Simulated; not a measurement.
Results of a calculation; reference values are marked as such.
All-electron atom: Cs3+ in [Kr] 4d9.75 5s2 5p4.25 (fractional occupations, a model configuration).

Code: a radial shooting solver on a logarithmic mesh with Libxc functionals. Model: scalar-relativistic Kohn-Sham, r2SCAN, spin-unpolarised, spherical densities, finite nucleus; meta-GGA in the generalised Kohn-Sham scheme; Fermi nuclear charge, rms radius 4.8041 fm.

Energy parts (hartree):
total: -7784.7559
kinetic: 8202.1958
electron-nucleus: -18777.0815
Hartree: 2981.6254
exchange-correlation: -191.4956

Orbitals (lengths in bohr, moments of r in powers of bohr; <r^-3> diverges for s and p1/2; r(max) is where P^2 peaks):
orbital,occ.,eigenvalue (hartree),<r>,r(max),<r^4>,<r^-3>
1s,2,-1319.015,0.02611,0.01678,2.250e-06,-
2s,2,-208.5887,0.1121,0.09483,0.0003780,-
2p,6,-187.1242,0.09822,0.07620,0.0002749,6588
3s,2,-44.57495,0.2984,0.2721,0.01573,-
3p,6,-37.62438,0.2966,0.2663,0.01652,1289
3d,10,-27.43699,0.2735,0.2207,0.01417,176.6
4s,2,-9.45537,0.6942,0.6424,0.4308,-
4p,6,-7.21583,0.7377,0.6722,0.5757,261.8
4d,9.75,-3.94042,0.8306,0.7185,1.065,28.74
5s,2,-2.03716,1.673,1.517,14.20,-
5p,4.25,-1.48497,1.901,1.704,24.15,38.11

The highest occupied level is 5p at -40.408 eV. The electron density at the nucleus is 3.064e+05 e/bohr^3 (large components only). The density falls to 0.001 e/bohr^3 at r = 3.59 bohr. Summed over all electrons, <r^2> = 37.92 bohr^2, which gives a Langevin (diamagnetic) susceptibility term of -30 x 10^-6 cm^3/mol.

The calculation behind this took 0.12 s (wall time) on one thread (processor not recorded).
